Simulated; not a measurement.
Several starts with the same atoms were relaxed. [SiHCl]+. Multiplicity 2 throughout.

Atoms are numbered as in this geometry, which each start damages in one way:

```xyz
3

Si     0.1627    -0.0422     0.7761
H      1.2123    -0.3144    -0.2338
Cl    -1.3750     0.3566    -0.5423
```
Charge +1, spin multiplicity 2.

Method: frozen-core CCSD(T)/def2-TZVP, unrestricted.

```tsv
	start	first stationary point	final structure	point group	ΔE (kcal/mol)
A	all coordinates scaled by 0.88	minimum	same bonds	Cs	0.0
B	bond Si1-Cl3 stretched by 0.9 A	minimum	same bonds	Cs	0.0
C	bond Si1-H2 stretched by 0.5 A	minimum	same bonds	Cs	0.0
D	all coordinates scaled by 1.25	minimum	same bonds	Cs	0.0
E	positions of Si1 and Cl3 exchanged	minimum	lost Si–H; formed H–Cl (bonds: 1 Cl–H, 1 Cl–Si)	Cs	20.1
```

ΔE is the electronic energy of the final structure above the lowest one found. Bonds are judged by distance (1.2 times the sum of covalent radii, 1.32 for bridging hydrogen, 1.5 where pieces are held stiffly; atoms across a flat four-ring of two O, N, S or halogen bridges, and doubly bridged s-block atoms, are not joined). A few starts can't show that the lowest structure is among them.
